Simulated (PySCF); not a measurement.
Bonds: Ge1-Cl2 2.136 Å, Ge1-N3 1.784 Å, Ge1-N6 1.784 Å, Ge1-N9 1.785 Å, N3-C4 1.206 Å, C4-O5 1.162 Å, N6-C7 1.206 Å, C7-O8 1.162 Å, N9-C10 1.206 Å, C10-O11 1.162 Å.

Geometry: PBE0-D3(BJ)/def2-SVP; GIAO shifts from PySCF 2.14.0 with density-fitted response routines, gas phase, non-relativistic, averaged over equivalent atoms.

At PBE0/pcSseg-1 (pcSseg-2 on Ge) (240 basis functions, 3 min wall time (2.7 min CPU) on 1 thread of an Intel Xeon, shared host):
| atoms | δ (ppm) |
| --- | --- |
| Cl2 | 131.0 |
| N3/N6/N9 | 56.8 |
| C4/C7/C10 | 129.2 |
| O5/O8/O11 | 159.0 |

References, each an isolated molecule treated in the same way: 35Cl (943.27 ppm) against HCl; NH3 for 15N (265.67 ppm); 13C (184.41 ppm) vs TMS; H2O for 17O (334.56 ppm).

Task: Estimate the result of repeating the calculation with PBE/pcSseg-1 (pcSseg-2 on Ge).

Result: 
```tsv
atoms	δ at PBE/pcSseg-1 (pcSseg-2 on Ge)	change
Cl2	173.0	+42.0
N3/N6/N9	64.9	+8.1
C4/C7/C10	123.3	-5.9
O5/O8/O11	164.4	+5.4
```

Chemical shifts δ = σref − σ; 35Cl (σ = 933.68 ppm) against HCl; NH3 for 15N (σ = 265.06 ppm); 13C (σ = 180.03 ppm) vs TMS; 17O (σ = 334.63 ppm) vs H2O, all at this level.

The largest change is at Cl2 (chlorine bonded to Ge). Cost: 240 basis functions, 2.8 min wall time on 1 thread of an Intel Xeon, shared host.

Relativistic effects, spin–orbit coupling among them, are left out; they matter for Ge and for the light atoms bonded to it. Experimental scales use liquid or dissolved standards, which lie at an offset from isolated NH3 (liquid NH3: subtract about 20 ppm) and H2O (liquid H2O: subtract about 36 ppm).
